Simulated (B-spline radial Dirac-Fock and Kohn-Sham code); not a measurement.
# X-ray lines that fill the K vacancy in Fm³⁺

System: fermium as Fm³⁺ in the configuration [Rn] 5f11, inside a Watson sphere of charge -3 and radius 2.4 Å (a model of the Madelung potential; inside it an electron's potential energy is raised by 18.0 eV).

Method: a relativistic independent-particle model: LDA orbitals of the hole state, radiative multipoles to third order, Auger rates from the Coulomb interaction with a continuum orbital, Dirac-Fock energies. Computed with a B-spline atomic structure program.

```csv
line,multipole,energy (eV),width (meV),share (%)
K-L1,M1,114334.5,277,0.219
Kα2 (K-L2),E1,115278.0,38500,30.5
Kα1 (K-L3),E1,121052.6,59100,46.7
K-M1,M1,134703.9,89.5,0.0707
Kβ3 (K-M2),E1,135133.6,6830,5.39
Kβ1 (K-M3),E1,136503.6,13700,10.9
Kβ5'' (K-M4),E2,137164.2,290,0.229
Kβ5' (K-M5),E2,137424.5,313,0.248
K-N1,M1,139960.2,27.0,0.0213
Kβ2'' (K-N2),E1,140159.6,1750,1.38
Kβ2' (K-N3),E1,140534.6,3710,2.93
K-N4,E2,140847.4,90.6,0.0716
K-N5,E2,140914.0,98.7,0.0780
K-O2,E1,141545.7,456,0.360
K-O3,E1,141641.1,964,0.762
K-O4,E2,141765.6,21.2,0.0167
K-O5,E2,141780.0,22.8,0.0180
K-P2,E1,141885.2,81.8,0.0646
K-P3,E1,141901.8,157,0.124
```

The listed lines hold 100.0 % of the radiative rate. The radiative width is 127 eV in the length form and 130 eV in the velocity form; the two differ because the transition energies are not eigenvalue differences of the potential that gave the orbitals. Kα2/Kα1 is 0.652 and Kβ/Kα is 0.293.
